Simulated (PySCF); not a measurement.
The aim was a calculation of C₃H₁₀BNS, singlet, geometry from GFN2-xTB with CASSCF(2,3)/STO-3G (PySCF).

Here is a job for PySCF.
```python
from pyscf import gto, scf, mcscf
import numpy

mol = gto.Mole()
mol.atom = '''
    B    -0.43761317   -0.19747437    0.88051463
    H    -0.83196375   -0.41671526    1.96177922
    N     0.21313484    1.00470453    0.63892659
    C     0.58141616    1.88957128    1.72511382
    C     0.59299309    1.56722647   -0.63896707
    H     1.66325896    2.05585628    1.72591320
    H     0.08573609    2.85917667    1.61416357
    H     0.29356839    1.45391511    2.67706996
    H     0.30319915    2.62172569   -0.67207866
    H     1.67631680    1.51068447   -0.79390254
    H     0.08597102    1.05387195   -1.44844938
    S    -0.81141605   -1.54731600   -0.26074825
    C     0.30294612   -1.45958507   -1.71581868
    H    -0.14261775   -0.86142363   -2.50530457
    H     0.41241284   -2.48254183   -2.06248754
    H     1.26876500   -1.06632914   -1.42175913
'''
mol.basis = 'sto-3g'
mol.verbose = 4
mol.build()

mf = scf.RHF(mol)
mf.kernel()
mc = mcscf.CASSCF(mf, 3, 3)
mc.fix_spin_(ss=0.0)
mc.kernel()
occ = numpy.linalg.eigvalsh(mc.fcisolver.make_rdm1(mc.ci, mc.ncas, mc.nelecas))[::-1]
ss = mc.fcisolver.spin_square(mc.ci, mc.ncas, mc.nelecas)[0]
print('natural occupations', occ.round(4), ' <S^2>', round(ss, 4))
```

Output, abridged:

```
******** <class 'pyscf.scf.hf.RHF'> ********
method = RHF
initial guess = minao
damping factor = 0
level_shift factor = 0
DIIS = <class 'pyscf.scf.diis.CDIIS'>
diis_start_cycle = 1
diis_space = 8
diis_damp = 0
SCF conv_tol = 1e-09
SCF conv_tol_grad = None
SCF max_cycles = 50
direct_scf = True
direct_scf_tol = 1e-13
Set gradient conv threshold to 3.16228e-05
Initial guess from minao.
init E= -590.144566187075
  HOMO = -0.210761525882419  LUMO = 0.180429783778381  gap/eV = 10.64486
cycle= 1 E= -589.341079718339  delta_E= 0.803  |g|= 0.361  |ddm|= 4.71
  HOMO = -0.182394069241399  LUMO = 0.335037841076511  gap/eV = 14.08004
cycle= 2 E= -589.399558260004  delta_E= -0.0585  |g|= 0.0992  |ddm|= 0.69
  HOMO = -0.233054951923641  LUMO = 0.337364933409083  gap/eV = 15.52192
cycle= 3 E= -589.403240348085  delta_E= -0.00368  |g|= 0.0258  |ddm|= 0.163
  HOMO = -0.238609929465272  LUMO = 0.33093223734063  gap/eV = 15.49803
cycle= 4 E= -589.403596626355  delta_E= -0.000356  |g|= 0.00387  |ddm|= 0.0582
  HOMO = -0.237676598248192  LUMO = 0.331154634928348  gap/eV = 15.47869
cycle= 5 E= -589.403607705633  delta_E= -1.11e-05  |g|= 0.00156  |ddm|= 0.00902
  HOMO = -0.237767312445887  LUMO = 0.331512924604708  gap/eV = 15.49090
cycle= 6 E= -589.403609639719  delta_E= -1.93e-06  |g|= 0.000437  |ddm|= 0.0043
  HOMO = -0.237922001724322  LUMO = 0.33146381901736  gap/eV = 15.49378
cycle= 7 E= -589.403609835163  delta_E= -1.95e-07  |g|= 8.97e-05  |ddm|= 0.0016
  HOMO = -0.237938654935693  LUMO = 0.331458379347667  gap/eV = 15.49408
cycle= 8 E= -589.403609841639  delta_E= -6.48e-09  |g|= 2.02e-05  |ddm|= 0.000293
  HOMO = -0.237932985169052  LUMO = 0.331467673596875  gap/eV = 15.49418
cycle= 9 E= -589.403609841921  delta_E= -2.83e-10  |g|= 3.47e-06  |ddm|= 5.71e-05
  HOMO = -0.237932693632034  LUMO = 0.331467400140028  gap/eV = 15.49417
Extra cycle  E= -589.403609841933  delta_E= -1.18e-11  |g|= 1.46e-06  |ddm|= 8.02e-06
converged SCF energy = -589.403609841933
Traceback (most recent call last):
  File "input.py", line 31, in <module>
  File "site-packages/pyscf/mcscf/mc1step.py", line 870, in kernel
  File "site-packages/pyscf/mcscf/casci.py", line 875, in check_sanity
  File "site-packages/pyscf/mcscf/casci.py", line 825, in ncore
AssertionError
```

Why isn't this the intended calculation, and what should change?

The active electrons leave an odd number for the core. The run stops with an error: `AssertionError`. Mend: 2 active electrons.
```diff
 mf.kernel()
-mc = mcscf.CASSCF(mf, 3, 3)
+mc = mcscf.CASSCF(mf, 3, 2)
 mc.fix_spin_(ss=0.0)
```
The mended run converges to -589.41422 Eh.
